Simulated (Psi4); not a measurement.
CH2N, charge -1, singlet, geometry from GFN2-xTB (a state made from the parent by changing its charge) (a gas-phase anion, which may not be bound at this level). Base run: B3LYP/def2-SVP in Psi4.

Here is a job for Psi4.
```
memory 2 GB

molecule {
-1 1
C    -0.45183681    0.10092825    0.01790786
N     0.72065463   -0.16097496   -0.02856204
H    -1.37137547   -0.66351356    0.09251009
H    -0.96218607    1.18476876   -0.00002295
}

set {
  basis def2-svp
}

energy('b3lyp')
print_variables()
```

The base run was repeated with changes; each row names its change, and settings that it needs were set with it.

```json
[
 {"change": "base", "ΔE vs base (mEh)": "0.000", "SCF cycles": "8", "grid points": "87079", "basis functions": "38"},
 {"change": "df_basis_scf = cc-pvtz-jkfit", "ΔE vs base (mEh)": "-0.014", "SCF cycles": "8", "grid points": "87079", "basis functions": "38"},
 {"change": "ints_tolerance = 1e-8", "ΔE vs base (mEh)": "0.000", "SCF cycles": "8", "grid points": "87079", "basis functions": "38"},
 {"change": "d_convergence = 1e-8", "ΔE vs base (mEh)": "0.000", "SCF cycles": "11", "grid points": "87079", "basis functions": "38"},
 {"change": "cholesky_tolerance = 1e-3 (with scf_type cd)", "ΔE vs base (mEh)": "?", "SCF cycles": "8", "grid points": "87079", "basis functions": "38"},
 {"change": "dft_radial_scheme = multiexp", "ΔE vs base (mEh)": "0.001", "SCF cycles": "8", "grid points": "90320", "basis functions": "38"},
 {"change": "scf_type = cd", "ΔE vs base (mEh)": "-0.123", "SCF cycles": "8", "grid points": "87079", "basis functions": "38"},
 {"change": "dft_radial_scheme = mura", "ΔE vs base (mEh)": "0.000", "SCF cycles": "8", "grid points": "87689", "basis functions": "38"},
 {"change": "damping_percentage = 20", "ΔE vs base (mEh)": "-0.002", "SCF cycles": "17", "grid points": "87079", "basis functions": "38"},
 {"change": "level_shift = 0.3", "ΔE vs base (mEh)": "0.000", "SCF cycles": "8", "grid points": "87079", "basis functions": "38"},
 {"change": "e_convergence = 1e-10", "ΔE vs base (mEh)": "0.000", "SCF cycles": "9", "grid points": "87079", "basis functions": "38"},
 {"change": "scf_type = out_of_core", "ΔE vs base (mEh)": "0.022", "SCF cycles": "8", "grid points": "87079", "basis functions": "38"},
 {"change": "dft_spherical_points = 194", "ΔE vs base (mEh)": "0.002", "SCF cycles": "8", "grid points": "56013", "basis functions": "38"}
]
```

**Question.** What belongs in the gaps?

**Answer.** 
- cholesky_tolerance = 1e-3 (with scf_type cd), ΔE vs base (mEh): -2.083

A gas-phase anion may not be bound at this level; its values then depend on the basis.
